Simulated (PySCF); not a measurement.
Rigid-rotor lines calculated for a species of formula C4H7NSi (commonest isotopes; PBE0-D3(BJ)/def2-SVP geometry optimisation, gas phase (PySCF)), labelled J(Ka,Kc):

```json
{"transition": "2(1,1) ← 1(1,0)", "MHz": "9432.1"}
{"transition": "1(0,1) ← 0(0,0)", "MHz": "4443.1"}
{"transition": "2(0,2) ← 1(0,1)", "MHz": "8822.0"}
{"transition": "2(1,2) ← 1(1,1)", "MHz": "8340.3"}
{"transition": "1(1,1) ← 0(0,0)", "MHz": "7635.2"}
```

**Question.** Find the rotational constants.

**Answer.** 1(0,1) ← 0(0,0) is B + C, 2(1,1) ← 1(1,0) is 3B + C and 2(1,2) ← 1(1,1) is B + 3C, so B − C is half the difference of the last two, 545.9 MHz. 1(1,1) ← 0(0,0) is A + C. A = 5686.6, B = 2494.5, C = 1948.6 MHz.

**Question.** What moments of inertia, asymmetry and inertial defect follow?

**Answer.** I = 505379 MHz·u·Å² over each constant: Ia = 88.87, Ib = 202.60, Ic = 259.36 u·Å²; κ = (2B − A − C)/(A − C) = -0.708 (asymmetric top); Δ = Ic − Ia − Ib = -32.11 u·Å².

**Question.** Which dipole components do these lines need?

**Answer.** μa and μb (a-type: ΔKa even, ΔKc odd; b-type: both odd). The calculation gives |μa| = 0.40 D, |μb| = 0.65 D, |μc| = 1.06 D.

**Question.** Where do these fall, and of which type are they? 3(3,0) ← 2(2,0); 3(2,2) ← 3(1,3); 3(2,1) ← 2(1,1); 3(0,3) ← 2(0,2); 1(1,0) ← 1(1,1); 3(2,2) ← 3(1,2); 3(1,2) ← 2(0,2).

**Answer.** 
| transition | MHz | type | branch |
| --- | --- | --- | --- |
| 1(1,0) ← 1(1,1) | 546 | a | Q |
| 3(2,2) ← 3(1,2) | 8800 | c | Q |
| 3(2,2) ← 3(1,3) | 12071 | b | Q |
| 3(0,3) ← 2(0,2) | 13078 | a | R |
| 3(1,2) ← 2(0,2) | 18454 | c | R |
| 3(2,1) ← 2(1,1) | 23221 | c | R |
| 3(3,0) ← 2(2,0) | 30633 | c | R |

**Question.** Which structure gave them?

**Answer.** `N[SiH]1C=CC=C1`. Three constants can't fix a structure by themselves; this is the one that was computed:
```
atom  x, y, z in Å
N1     2.268    0.367   -0.405
Si2    0.815    0.161    0.510
C3    -0.573    1.312   -0.009
C4    -1.658    0.548   -0.246
C5    -1.494   -0.921   -0.092
C6    -0.273   -1.362    0.270
H7     3.127   -0.055   -0.070
H8     2.225    0.334   -1.418
H9     1.212    0.295    1.946
H10   -0.593    2.400   -0.093
H11   -2.634    0.952   -0.540
H12   -2.353   -1.578   -0.269
H13   -0.061   -2.423    0.417
```

The values belong to one conformer with, in the numbering `[NH2:1][SiH:2]1[CH:3]=[CH:4][CH:5]=[CH:6]1`, H–N1–Si2–C3 166° and -53°. No frequency check. These are rigid-rotor constants of the computed structure; measured ground-state constants (B0) also hold zero-point vibration. A rigid rotor knows nothing of inversion at nitrogen, which can split or shift real lines. Quadrupole hyperfine structure (14N) is left out.

Time and hardware: the PBE0-D3(BJ)/def2-SVP geometry optimisation behind this (13 atoms in its input) took 48 s (wall time) on one thread of Arm Neoverse V1, with a peak memory of 0.52 GiB. The host was shared with other jobs.
